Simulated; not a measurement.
Which isomer of BF2HSi gives these data?

These gas-phase data were calculated for one isomer of BF2HSi at PBE0-D3(BJ)/def2-SVP (harmonic, unscaled wavenumbers; equilibrium rotational constants with average atomic masses):

* rotational constants: 10.03, 3.919, 2.892 GHz
* all wavenumbers above 1500 cm⁻¹: 2049
* dipole moment: 1.03 D (PBE0/def2-TZVPD)

Candidates:

(1) `FB(F)[SiH]`, a singlet
(2) `FB[Si]F`, a singlet

Problem. Assign the data to one candidate and say why.

Solution. Candidate (1). No mode falls between 2350 and 2900 cm⁻¹, where the B–H stretch of (2) would stand.

The same quantities for all candidates:

|  | rotational constants (GHz) | wavenumbers above 1500 cm⁻¹ | dipole (D) | E above the lowest, PBE0-D3(BJ)/def2-SVP (kcal/mol) |
| --- | --- | --- | --- | --- |
| (1) | 10.03, 3.919, 2.892 | 2049 | 1.03 | 0.0 |
| (2) | 14.69, 3.063, 2.76 | 2539 | 1.07 | 14.2 |

Each candidate is one conformer. Programs: an electronic-structure code.

Time and hardware: 6 timed runs behind this (inputs of 5 atoms) took 2.7 to 23 s of wall time each (median 16 s), on one thread of Intel Xeon 6975P-C (Granite Rapids). The hosts were shared, and the program was a development build.
